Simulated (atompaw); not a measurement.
**Ge (Z = 32) PAW (atompaw): all-electron and pseudo phase curves**

```
Element                 : Ge (Z = 32)
Generator               : atompaw 4.2.0.5
Type                    : PAW
Functional              : PBE
Relativity              : scalar-relativistic
Frozen core             : [Ar] 3d10
Valence charge          : 4
Reference configuration : 4s2 4p0.5 (charge +1.5)
Partial waves           : 4s (bound): rc 1.45 bohr; 4s channel at 0.75 Ry: rc 1.45 bohr; 4p (bound): rc 1.55 bohr; 4p channel at -0.6 Ry: rc 1.55 bohr; 4d channel at 0.15 Ry: rc 1.55 bohr; 4d channel at 2.35 Ry: rc 1.40 bohr
Local potential         : troulliermartins scheme with l = 3 at 1 Ry, radius 1.25 bohr
Core correction         : smooth core density matched at 1.25 bohr
Augmentation charge     : besselshape compensation charge, radius 1.40 bohr; PAW radius 1.55 bohr; waves and projectors: custom rrkj vanderbiltortho
```

The phase is arctan(r·u′/u) with u = r·R(r), unwrapped; energies in Ry, scanned from -4 to 5 Ry. A pole is an energy at which the radial function vanishes at the test radius. The pseudo phase is shifted by a multiple of π to meet the all-electron one at the reference energy, and phase errors are pseudo minus all-electron; the curves can meet again beyond the range given. Levels narrower than the energy grid can be missing from the lists of poles.

```
channel  radius (bohr)  reference energy (Ry)  poles, all-electron  poles, pseudo  unbroken range about the reference energy with phases within 0.05 rad  phase error 1 Ry above the reference energy (rad)
      s           1.55                  -1.80                 none           none                                                        the whole range                                             -0.000
      p           1.55                  -1.13                 none           none                                                        the whole range                                             +0.000
      d           1.55                   0.15                -2.77          -2.29                                                             above -2.0                                             +0.000
```

Note: ghost states, extra bound levels that the all-electron valence spectrum of the same l lacks: s at -140.0 eV, p at -82.3 eV, d at -35.0 eV. A true bound ghost makes a file unfit for plane-wave use.

Phases in the p channel:

```csv
E (Ry),all-electron,pseudo
-4.00,1.190,1.193
-3.52,1.156,1.158
-3.04,1.115,1.115
-2.56,1.063,1.063
-2.08,0.995,0.995
-1.60,0.904,0.904
-1.12,0.777,0.777
-0.64,0.596,0.596
-0.16,0.335,0.335
0.32,-0.010,-0.009
0.80,-0.381,-0.381
1.28,-0.694,-0.693
1.76,-0.921,-0.919
2.24,-1.077,-1.075
2.72,-1.188,-1.185
3.20,-1.269,-1.266
3.68,-1.330,-1.326
4.16,-1.378,-1.374
4.64,-1.417,-1.412
```

Timing: the atompaw run behind this took 2.8 s of wall time on one thread (processor not recorded).
